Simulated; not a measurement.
Reactions of C$_{2}$H$_{6}$O$_{2}$Sn (`CC(=O)[O][SnH3]`).

Program: an electronic-structure code. Geometries: PBE0-D4/def2-TZVP. ΔE: electronic, gas phase. CCSD(T)/CBS is the MP2 limit (def2-TZVPP, def2-QZVPP) plus CCSD(T) − MP2 in def2-TZVPP, frozen cores. This one scheme is used for every species. Functionals use def2-TZVPP. B3LYP here is the variant with VWN-RPA as its local correlation; programs differ in this. def2 core potentials past Kr. For Br, Sn, Zr outer-core shells are correlated without core-valence functions, which leaves a few kJ/mol of doubt a bond. Scalar relativity is left out up to krypton. One conformer a species, not always the lowest. Close contacts that the SMILES don't draw, and that count in the energies: Sn···O 2.65 Å in `CC(=O)[O][SnH3]`.

| reaction | B3LYP-D4 (kJ/mol) | HF/CBS(def2) (kJ/mol) | B2PLYP (kJ/mol) | CCSD/CBS(def2) (kJ/mol) | CCSD(T)/CBS(def2) (kJ/mol) |
| --- | --- | --- | --- | --- | --- |
| `CC(=O)[O][SnH3]` + `OCF` → `FC[O][SnH3]` + acetic acid | 20 | 17 | 20 | 22 | 24 |
| `CC(=O)[O][SnH3]` + `CSC(C)C` → `C[S][SnH3]` + `CC(=O)OC(C)C` | 7 | -5 | 8 | 10 | 14 |
| `CC(=O)[O][SnH3]` + `OCS` → `SC[O][SnH3]` + acetic acid | 6 | 13 | 9 | 11 | 11 |
| `CC(=O)[O][SnH3]` + CH₃NH₂ → `C[NH][SnH3]` + acetic acid | 58 | 60 | 58 | 59 | 60 |
| `CC(=O)[O][SnH3]` + HBr → `[Br][SnH3]` + acetic acid | -61 | -80 | -61 | -62 | -57 |
| `CC(=O)[O][SnH3]` + H₂O → `[OH][SnH3]` + acetic acid | 29 | 21 | 27 | 34 | 37 |
| `CC(=O)[O][SnH3]` + `OBO` → `OB[O][SnH3]` + acetic acid | 15 | 9 | 15 | 15 | 17 |
| `CC(=O)[O][SnH3]` + `CCBS` → `CCBSC` + `O=C[O][SnH3]` | 36 | 47 | 37 | 40 | 38 |
| `CC(=O)[O][SnH3]` + `O[SiH2]F` → `CC(=O)O[SiH2]F` + `[OH][SnH3]` | 47 | 43 | 47 | 47 | 49 |
| `CC(=O)[O][SnH3]` + `[OH][Zr]([F])([F])[Br]` → `C[O][Zr]([F])([F])[Br]` + `O=C[O][SnH3]` | 64 | 65 | 64 | 73 | 73 |

Largest T1 diagnostic: 0.017, for `O=C[O][SnH3]`.

Wall-clock times of runs on species here (2 to 17 atoms): PBE0-D4/def2-TZVPP single point (24 runs), 0.2 to 10 s each on 2 to 4 threads, plus one NVIDIA H100 GPU for one of the runs; PBE0-D4/def2-TZVP vibrational analysis (19 runs), 0.8 s to 4.9 min each on 2 to 4 threads, plus one NVIDIA H100 GPU for one of the runs. They ran on various AMD EPYC, Arm Neoverse and Intel Xeon processors (where recorded). Some hosts and some GPUs were shared with other jobs. The program was a development build.
